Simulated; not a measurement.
`[CH2]1[CH2][GeH2]1` + `[F][GaH][CH2]S` → `[F][GeH]1[CH2][CH2]1` + `S[CH2][GaH2]`  (redistribution)

Computed with an electronic-structure code on PBE0-D4/def2-TZVP structures; ΔE is electronic, products minus reactants. CBS: MP2 limit from def2 TZ/QZ plus the TZ coupled-cluster correction, frozen cores. DFT in def2-TZVPP. B3LYP here is the variant with VWN-RPA as its local correlation; programs differ in this. For Ga, Ge outer-core shells are correlated without core-valence functions, which leaves a few kJ/mol of doubt a bond. Scalar relativity is left out up to krypton. Each species was taken in one conformer, which may not be the lowest. Close contacts that the SMILES don't draw, and that count in the energies: S···Ga 2.77 Å in `[F][GaH][CH2]S`; Ga···S 2.62 Å in `S[CH2][GaH2]`.

(1) Is it downhill or uphill in electronic energy at CCSD(T)/CBS, and by how much? (Estimate.)

(2) What do these levels give: r2SCAN-D4, PBE0-D4, B3LYP-D4, ωB97X-V, ωB97M-V, PBE, MP2/def2-TZVPP, SCS-MP2/def2-TZVPP, HF/def2-QZVPP, MP2/def2-QZVPP, HF/CBS(def2), CCSD/CBS(def2)? (Estimate.)

Largest T1 diagnostic among the species: 0.013.

Results:

(1) The calculation gave: Uphill: ΔE = +13.8 kcal/mol.

(2) The program gave: r2SCAN-D4 13.3, PBE0-D4 13.2, B3LYP-D4 13.7, ωB97X-V 12.9, ωB97M-V 12.8, PBE 13.2, MP2/def2-TZVPP 14.4, SCS-MP2/def2-TZVPP 14.0, HF/def2-QZVPP 13.5, MP2/def2-QZVPP 14.4, HF/CBS(def2) 13.4, CCSD/CBS(def2) 13.8 kcal/mol.

Wall-clock times of runs on species here (8 to 9 atoms): PBE0-D4/def2-TZVPP single point (4 runs), 1.8 to 3.3 s each; wB97X-V/def2-TZVPP single point (4 runs), 3.7 to 8.5 s each; MP2/def2-QZVPP single point (4 runs), 15 to 24 s each; PBE0-D4/def2-TZVP vibrational analysis (3 runs), 93 s to 2.1 min each. They ran on 2 to 4 threads of various Arm Neoverse and Intel Xeon processors. The hosts were shared, so the times are rough. The program was a development build.
